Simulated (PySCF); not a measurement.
Species: C3H10AlN.
SMILES with atom numbers: `[NH3+:1][AlH2-:2][CH:3]1[CH2:4][CH2:5]1` (hydrogens: H6, H7, H8 on N1; H9, H10 on Al2; H11 on C3; H12, H13 on C4; H14, H15 on C5)

Computed by this run: PBE0-D3(BJ)/def2-SVP geometry optimisation, gas phase (PySCF); density fitting, grid level 1; the optimiser is geomeTRIC in internal coordinates, started from a GFN2-xTB structure with every atom displaced at random (about 0.01 Å).

Step 0: E = -11346.4346 eV
```
atom  x, y, z in Å  |  force x, y, z in eV/Å
N1      2.5262    0.0331    0.2329   -0.275   2.287  -0.516
Al2     0.5747    0.6887    0.5516    0.349  -1.021  -0.179
C3     -0.5723   -0.6746   -0.3516    1.141   0.769   0.210
C4     -1.8939   -0.5674    0.2914   -1.711  -0.434   0.513
C5     -1.6947    0.0550   -1.0374   -0.022   0.472   0.116
H6      2.6634   -0.8700    0.5969    0.415  -1.625   0.633
H7      2.7459    0.0544   -0.7618    0.040  -0.173  -0.027
H8      3.1488    0.7092    0.6964   -0.121  -0.444  -0.095
H9      0.6162    0.7137    2.1390   -0.065  -0.056   0.289
H10     0.6889    2.0889   -0.1365   -0.039   0.528  -0.303
H11    -0.3811   -1.6611   -0.7675    0.386  -0.195  -0.039
H12    -2.5499   -1.4474    0.3510    0.104   0.029  -0.033
H13    -2.0680    0.0978    1.1428    0.144   0.077   0.200
H14    -1.6569    1.1487   -1.0555    0.008   0.069  -0.230
H15    -2.1626   -0.3864   -1.8990   -0.354  -0.283  -0.538
```

Question: Estimate the geometry and energy of step 1. (The exact step hangs on the optimiser's Hessian estimate; all steps are aligned on step 0, rigid shifts and turns removed.)

Answer: E = -11346.6509 eV, largest force 0.412 eV/Å
```
atom  x, y, z in Å  |  force x, y, z in eV/Å
N1      2.5659    0.0340    0.2269   -0.179  -0.101   0.030
Al2     0.6315    0.7150    0.5769    0.105  -0.203  -0.052
C3     -0.5851   -0.5788   -0.3095   -0.195   0.346   0.109
C4     -1.9806   -0.5714    0.2836   -0.339  -0.150   0.070
C5     -1.7611    0.0491   -1.0480    0.136  -0.069  -0.063
H6      2.7060   -0.9140    0.5921    0.050   0.213  -0.127
H7      2.7837    0.0417   -0.7695    0.034  -0.111  -0.028
H8      3.2305    0.6569    0.6860    0.036  -0.037   0.063
H9      0.6940    0.7089    2.1824   -0.018  -0.029   0.053
H10     0.7621    2.1522   -0.1232   -0.014   0.083  -0.039
H11    -0.3027   -1.5626   -0.7083    0.134   0.053   0.058
H12    -2.5564   -1.5011    0.3070    0.051  -0.106   0.023
H13    -2.2256    0.0764    1.1349    0.152   0.024   0.022
H14    -1.8014    1.1398   -1.1167    0.016   0.078  -0.091
H15    -2.1761   -0.4634   -1.9217    0.032   0.007  -0.029
```

The energy changes by -0.2162 eV. The first-order estimate −F·Δx gives -0.3657 eV and the mean of the old and new forces, exact on a quadratic surface, -0.2128 eV. The step makes an angle of 76° with the force vector and moves no atom by more than 0.159 Å.

What follows is the cost of the whole optimisation. On one thread, Arm Neoverse N1 (aarch64), no GPU, on a shared host, this took 2.1 min wall and 0.53 GiB of memory at its peak.
